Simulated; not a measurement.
Frontier orbitals of CH$_{4}$AlFSi, SMILES `[F][Al]1[CH2][SiH2]1`.

```csv
atom,x (Å),y (Å),z (Å)
F1,1.1677,2.2032,1.8474
Al2,0.4344,1.0401,0.9463
C3,0.7430,-0.1471,-0.5396
Si4,-1.0927,-0.4413,0.0410
H5,1.3696,-0.9669,-0.1558
H6,0.9648,-0.0040,-1.5962
H7,-2.0693,0.1448,-0.9183
H8,-1.5175,-1.8287,0.3753
```

The species carries charge 0 and has multiplicity 1. The structure was optimised at the PBE0-D4/def2-TZVP level. Basis def2-TZVPP.

| functional | HOMO (eV) | LUMO (eV) | gap (eV) |
| --- | --- | --- | --- |
| PBE | -5.37 | -2.27 | 3.10 |
| B97M-V | -5.58 | -2.18 | 3.40 |
| PBE0 | -6.38 | -1.49 | 4.89 |
| r2SCAN0 | -6.49 | -1.37 | 5.12 |
| ωB97M-V | -8.36 | 0.23 | 8.59 |

Against PBE, PBE0 changes HOMO and LUMO by −1.01 and +0.78 eV, ωB97M-V by −2.99 and +2.50 eV. A gap of 3.10 eV thus becomes 8.59 eV for the same molecule, so an orbital gap means little without its functional. A positive LUMO is unbound and depends on the basis.

Wall times of runs on this molecule (8 atoms): PBE0-D4/def2-TZVPP single point, 1.6 s; PBE0-D4/def2-TZVP vibrational analysis, 54 s. They ran on 2 threads of Intel Xeon 6975P-C. The hosts were shared, so the times are rough. The program was a development build.
